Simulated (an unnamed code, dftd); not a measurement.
Species: CH3F3Si, charge 0, singlet. CH3F3Si (trifluoro(methyl)silane, SMILES C[Si](F)(F)F).
B3LYP-D3(BJ)/def2-TZVP minimum from the unnamed code:
```xyz
8

C      1.7744    -0.2755     0.0645
Si    -0.0355     0.0055    -0.0013
F     -0.7366    -0.9325    -1.0689
F     -0.3834     1.5007    -0.3943
F     -0.7252    -0.2818     1.3962
H      1.9919    -1.3094     0.3364
H      2.2370     0.3792     0.8045
H      2.2290    -0.0724    -0.9062
```
Charge 0, spin multiplicity 1.

Quantity: atomisation energy (electronic, to ground-state atoms), in kcal/mol. Radicals and triplets start from unrestricted determinants; spin-orbit coupling is neglected. Cores are frozen in correlated methods. Rows without X2C or -DK are non-relativistic. CBS(X,Y): correlation extrapolated as X^-3, Hartree-Fock from the larger set. A bracket is a step between two methods taken in the basis named. Functionals run without relativity, which enters their misses. 'core' is core correlation in cc-pwCVTZ (1s frozen past Ne), 'X2C' scalar relativity in cc-pVTZ-DK, both at CCSD(T). For partners of very few electrons the exact lower level stands in for a higher one.

```tsv
level	program	atomisation energy (kcal/mol)	difference against the last row
HF/cc-pV(Q+d)Z	unnamed code	625.4	-197.2
r2SCAN-D3(BJ)/def2-TZVPD	unnamed code + dftd3	816.7	-5.9
r2SCAN-D4/def2-TZVPD	unnamed code + dftd4	816.7	-5.9
B3LYP-D3(BJ)/def2-TZVPD	unnamed code + dftd3	808.8	-13.8
CAM-B3LYP-D4/def2-TZVPD	unnamed code + dftd4	818.1	-4.5
MP2/cc-pV(D+d)Z	unnamed code	760.8	-61.8
MP2/cc-pV(T+d)Z	unnamed code	822.5	-0.1
MP2/cc-pV(Q+d)Z	unnamed code	838.6	16.0
CCSD/cc-pV(D+d)Z	unnamed code	729.9	-92.7
CCSD/CBS(cc-pV(T+d)Z,cc-pV(Q+d)Z)	unnamed code	810.0	-12.6
CCSD(T)/CBS(cc-pV(T+d)Z,cc-pV(Q+d)Z) + core + X2C	unnamed code	821.9	-0.7
CCSDT(Q)/cc-pV(D+d)Z	unnamed code	736.8	-85.8
CCSD(T)/CBS(cc-pV(T+d)Z,cc-pV(Q+d)Z) + [CCSDT(Q) - CCSD(T)]/cc-pV(D+d)Z + core + X2C	unnamed code	822.6	0.0
```
